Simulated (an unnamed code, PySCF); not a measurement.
Three-fold rotor about C1–B2 in CH4BClO (SMILES CB(O)Cl); single points on GFN2-xTB geometries with the dihedral held.
Staggered geometry (H–C–B–Cl dihedral 60°; staggered only towards B–Cl, as one C–H lies in the plane of the boron centre and eclipses B–O) (charge 0, multiplicity 1):
| atom | x (Å) | y (Å) | z (Å) |
|---|---|---|---|
| C | -0.9044 | -0.1469 | 0.0419 |
| B | 0.5464 | 0.4987 | 0.1155 |
| O | 1.6964 | -0.1584 | -0.0638 |
| Cl | 0.7142 | 2.1904 | 0.4511 |
| H | -1.4997 | 0.3229 | -0.7382 |
| H | -0.8815 | -1.2163 | -0.1569 |
| H | -1.4481 | 0.0073 | 0.9713 |
| H | 1.6610 | -1.0963 | -0.2523 |

Frozen-core correlation. CBS: X⁻³ extrapolation of the correlation energy, Hartree–Fock from the larger set. MP2 and its Hartree–Fock in cc-pV(Q+d)Z are density fitted. Rows in 6-31G* carry no dispersion term and start afresh at each structure (6-31G* with six Cartesian d functions).

Run with the unnamed code (Gaussian basis) for Hartree–Fock, density functionals and correlated methods; PySCF for 6-31G* rows.

Energies above the staggered point (kcal/mol):

| dihedral (°) | PBE/def2-TZVPP | B3LYP/6-31G* | MP2/CBS(cc-pV(T+d)Z, cc-pV(Q+d)Z) + ΔCCSD(T)/cc-pV(T+d)Z |
|---|---|---|---|
| 0 | 0.403 | 0.474 | 0.440 |
| 20 | 0.290 | 0.345 | 0.309 |
| 40 | 0.082 | 0.102 | 0.083 |
| 60 | 0.000 | 0.000 | 0.000 |
| 80 | 0.102 | 0.126 | 0.104 |
| 100 | 0.297 | 0.362 | 0.317 |
| 120 | 0.407 | 0.485 | 0.444 |

Moments of inertia of the two ends about the bond: 3.093 and 103.303 u Å².

Fit V = V₃/2 (1 − cos 3φ) + V₆/2 (1 − cos 6φ), φ counted from the staggered point, and estimate the harmonic torsional frequency.


V₃ is the energy at φ = −60° (dihedral 0°); at φ = 20° (mean of both sides) V = 0.25 V₃ + 0.75 V₆. By symmetry the dihedrals 40° and 80° should give equal energies, but they differ by about 0.02 kcal/mol, as much as V₆ itself, so V₆ is not resolved and the frequencies are rough. The reduced moment I₁I₂/(I₁ + I₂) = 3.003 u Å² gives F = 16.8576/I = 5.613 cm⁻¹ (a rough rule where the frame isn't a symmetric top). Near the minimum V = kφ²/2 with k = (9V₃ + 36V₆)/2, and ω = √(2Fk), with 1 kcal/mol = 349.755 cm⁻¹.
- PBE/def2-TZVPP: V₃ = 0.40, V₆ = -0.012 kcal/mol, k = 559 cm⁻¹/rad², ω = 79 cm⁻¹
- B3LYP/6-31G*: V₃ = 0.47, V₆ = -0.006 kcal/mol, k = 708 cm⁻¹/rad², ω = 89 cm⁻¹
- MP2/CBS(cc-pV(T+d)Z, cc-pV(Q+d)Z) + ΔCCSD(T)/cc-pV(T+d)Z: V₃ = 0.44, V₆ = -0.022 kcal/mol, k = 556 cm⁻¹/rad², ω = 79 cm⁻¹

The unnamed code is a program for electronic structure.
